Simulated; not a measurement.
Relaxation of W(C(OH)H)(CO)5 (C6H2O6W) with RKS PBE0-D4/def2-SVP.

```sh
$ dft run in.yaml --threads 4 --pin off --events-out ev --progress --plain --max-ram 6963MiB
```

```yaml
crystal:
  periodic: [false, false, false]
  atoms:
    - {symbol: W, position_ang: [-0.060240, -0.064750, -0.416530]}
    - {symbol: C, position_ang: [-0.075000, -0.071960, 1.677820]}
    - {symbol: O, position_ang: [0.681840, 0.742670, 2.352490]}
    - {symbol: H, position_ang: [-0.684830, -0.724990, 2.337410]}
    - {symbol: H, position_ang: [0.629900, 0.688090, 3.326000]}
    - {symbol: C, position_ang: [-0.046110, -0.059670, -2.427590]}
    - {symbol: O, position_ang: [-0.043280, -0.064480, -3.568010]}
    - {symbol: C, position_ang: [1.943870, -0.025280, -0.388190]}
    - {symbol: O, position_ang: [3.080450, 0.034610, -0.362710]}
    - {symbol: C, position_ang: [-2.063850, -0.082920, -0.425050]}
    - {symbol: O, position_ang: [-3.203180, -0.111470, -0.434510]}
    - {symbol: C, position_ang: [-0.007650, 1.939120, -0.402860]}
    - {symbol: O, position_ang: [0.062940, 3.075340, -0.397690]}
    - {symbol: C, position_ang: [-0.089910, -2.067610, -0.423970]}
    - {symbol: O, position_ang: [-0.124950, -3.206700, -0.446600]}
basis:
  gaussian: {orbitals: def2-SVP}
hamiltonian: {xc: pbe0, dispersion: d4}
scf: {lower_state_search: "off"}
output: {orbitals: {seedname: orbitals}}
relax: {f_tol: 0.03, max_steps: 70}
```

Hardware: 4 threads of Arm Neoverse V2 on a shared host. Wall time 44 s.

Positions (Å) and forces (eV/Å) at steps 1, 2, 3, 4, 5, 6, 7, 8 of 8:

```xyz
15
step=1 energy=-20329.1683 eV
W    -0.060   -0.065   -0.417   -0.215   -0.215    0.740
C    -0.075   -0.072    1.678   -0.128   -0.141    0.189
O     0.682    0.743    2.352    0.471    0.510    0.800
H    -0.685   -0.725    2.337    0.014    0.014    0.057
H     0.630    0.688    3.326   -0.198   -0.212   -0.294
C    -0.046   -0.060   -2.428   -0.015   -0.029   -0.744
O    -0.043   -0.064   -3.568    0.014    0.015   -0.745
C     1.944   -0.025   -0.388    0.748    0.084   -0.008
O     3.080    0.035   -0.363    0.833   -0.011    0.028
C    -2.064   -0.083   -0.425   -0.757   -0.028   -0.014
O    -3.203   -0.111   -0.435   -0.814    0.001    0.008
C    -0.008    1.939   -0.403    0.094    0.730   -0.030
O     0.063    3.075   -0.398   -0.009    0.844    0.031
C    -0.090   -2.068   -0.424   -0.036   -0.742   -0.041
O    -0.125   -3.207   -0.447   -0.003   -0.820    0.022
15
step=2 energy=-20329.4426 eV
W    -0.058   -0.062   -0.432    0.195    0.197    0.413
C    -0.033   -0.029    1.712   -0.178   -0.173   -0.270
O     0.689    0.753    2.480    0.136    0.144    0.134
H    -0.668   -0.710    2.321    0.043    0.039    0.010
H     0.568    0.625    3.441   -0.129   -0.141   -0.438
C    -0.057   -0.073   -2.516   -0.121   -0.125   -0.063
O    -0.060   -0.084   -3.663    0.052    0.056    0.202
C     2.022   -0.014   -0.411    0.002   -0.003   -0.036
O     3.166    0.037   -0.388   -0.227   -0.025    0.008
C    -2.137   -0.084   -0.425    0.068   -0.029    0.023
O    -3.283   -0.109   -0.421    0.195    0.021    0.002
C     0.004    2.017   -0.426    0.002   -0.001   -0.035
O     0.064    3.161   -0.420   -0.031   -0.225    0.016
C    -0.093   -2.140   -0.424   -0.030    0.068    0.024
O    -0.125   -3.287   -0.428    0.022    0.198    0.009
15
step=3 energy=-20329.4683 eV
W    -0.043   -0.047   -0.427   -0.186   -0.154    0.206
C    -0.054   -0.047    1.690    0.006   -0.073   -0.141
O     0.670    0.735    2.453    0.161    0.195    0.188
H    -0.682   -0.730    2.303   -0.003    0.021   -0.014
H     0.545    0.597    3.407   -0.099   -0.104   -0.170
C    -0.065   -0.081   -2.506    0.074    0.059   -0.144
O    -0.066   -0.091   -3.652   -0.030   -0.024    0.079
C     2.029   -0.013   -0.417    0.017    0.063   -0.003
O     3.172    0.026   -0.397   -0.057   -0.029    0.000
C    -2.112   -0.071   -0.408   -0.007    0.032   -0.014
O    -3.257   -0.094   -0.396    0.063   -0.004    0.012
C     0.005    2.024   -0.430    0.066    0.015   -0.010
O     0.052    3.167   -0.424   -0.032   -0.056    0.007
C    -0.082   -2.115   -0.402    0.031   -0.005   -0.015
O    -0.112   -3.260   -0.394   -0.004    0.065    0.018
15
step=4 energy=-20329.4728 eV
W    -0.042   -0.048   -0.427    0.056   -0.077    0.052
C    -0.040   -0.051    1.679   -0.215    0.040    0.004
O     0.670    0.732    2.456    0.186    0.125    0.070
H    -0.692   -0.720    2.282    0.053   -0.035    0.006
H     0.517    0.583    3.402   -0.068   -0.076   -0.051
C    -0.062   -0.079   -2.508   -0.030    0.027   -0.110
O    -0.070   -0.090   -3.653    0.011   -0.011    0.023
C     2.027   -0.010   -0.423    0.034    0.007   -0.006
O     3.170    0.022   -0.405    0.004   -0.002    0.001
C    -2.107   -0.066   -0.400   -0.003   -0.009    0.000
O    -3.252   -0.085   -0.380   -0.019    0.008    0.006
C     0.009    2.020   -0.430    0.001    0.024    0.009
O     0.048    3.162   -0.422   -0.001    0.007    0.002
C    -0.074   -2.112   -0.394   -0.018   -0.020   -0.021
O    -0.102   -3.257   -0.377    0.009   -0.009    0.015
15
step=5 energy=-20329.4738 eV
W    -0.041   -0.047   -0.427    0.042   -0.085    0.015
C    -0.040   -0.051    1.677   -0.180    0.066    0.016
O     0.668    0.733    2.457    0.113    0.048    0.150
H    -0.689   -0.724    2.280    0.063   -0.022    0.001
H     0.513    0.576    3.403   -0.034   -0.036   -0.139
C    -0.063   -0.079   -2.511   -0.020    0.032   -0.053
O    -0.071   -0.091   -3.656    0.007   -0.014    0.005
C     2.028   -0.011   -0.423    0.017    0.015   -0.005
O     3.171    0.019   -0.405    0.005   -0.003    0.001
C    -2.107   -0.063   -0.398    0.000   -0.005    0.000
O    -3.252   -0.081   -0.376   -0.011    0.005    0.005
C     0.008    2.022   -0.432    0.007    0.010    0.010
O     0.045    3.165   -0.424   -0.002    0.006    0.002
C    -0.072   -2.111   -0.392   -0.015   -0.014   -0.023
O    -0.099   -3.256   -0.372    0.006   -0.004    0.015
15
step=6 energy=-20329.4738 eV
W    -0.043   -0.045   -0.428    0.016    0.160   -0.091
C    -0.049   -0.035    1.670    0.076   -0.211    0.121
O     0.663    0.737    2.463   -0.039    0.055    0.016
H    -0.664   -0.745    2.267   -0.021    0.080   -0.010
H     0.501    0.551    3.400    0.007    0.000   -0.039
C    -0.062   -0.078   -2.517   -0.005   -0.076    0.011
O    -0.069   -0.098   -3.661    0.002    0.030   -0.024
C     2.026   -0.007   -0.425    0.009   -0.040    0.013
O     3.169    0.017   -0.405    0.030    0.021   -0.004
C    -2.107   -0.056   -0.397   -0.018   -0.035   -0.012
O    -3.251   -0.069   -0.370   -0.031    0.012    0.004
C     0.009    2.023   -0.435   -0.025    0.013    0.002
O     0.043    3.165   -0.427    0.015    0.028    0.002
C    -0.071   -2.108   -0.385   -0.025    0.001    0.010
O    -0.095   -3.252   -0.352    0.008   -0.037    0.000
15
step=7 energy=-20329.4761 eV
W    -0.041   -0.046   -0.429    0.001    0.002   -0.034
C    -0.045   -0.043    1.674   -0.017   -0.029    0.033
O     0.663    0.737    2.461    0.004    0.008    0.033
H    -0.674   -0.736    2.276    0.015    0.019   -0.013
H     0.502    0.559    3.400   -0.002    0.000   -0.041
C    -0.063   -0.080   -2.518    0.002    0.000    0.012
O    -0.070   -0.095   -3.662   -0.001   -0.001   -0.002
C     2.029   -0.009   -0.425   -0.001    0.001    0.001
O     3.172    0.019   -0.406    0.001    0.003   -0.001
C    -2.108   -0.060   -0.398   -0.003    0.000   -0.002
O    -3.252   -0.073   -0.371    0.000    0.000    0.001
C     0.009    2.024   -0.433    0.001   -0.003    0.007
O     0.045    3.167   -0.424    0.002    0.002    0.001
C    -0.073   -2.110   -0.388   -0.003   -0.001    0.001
O    -0.095   -3.255   -0.358    0.000    0.000    0.003
15
step=8 energy=-20329.4762 eV
W    -0.041   -0.046   -0.430    0.002   -0.003   -0.019
C    -0.045   -0.044    1.674   -0.014   -0.013    0.016
O     0.663    0.738    2.460    0.008    0.009    0.005
H    -0.674   -0.736    2.276    0.010    0.008   -0.007
H     0.501    0.560    3.399   -0.004   -0.003   -0.009
C    -0.063   -0.081   -2.518    0.000    0.001    0.008
O    -0.070   -0.095   -3.662    0.000   -0.001   -0.002
C     2.029   -0.009   -0.426    0.000    0.001    0.000
O     3.172    0.021   -0.407    0.000    0.002    0.000
C    -2.108   -0.060   -0.398   -0.002    0.001   -0.001
O    -3.252   -0.073   -0.371    0.001    0.000    0.001
C     0.010    2.024   -0.433    0.001   -0.001    0.005
O     0.047    3.167   -0.422    0.001    0.000    0.001
C    -0.073   -2.110   -0.388   -0.001   -0.001    0.001
O    -0.096   -3.255   -0.357    0.000    0.000    0.002
```

In the def2 sets W takes a core potential; there is no spin–orbit coupling.
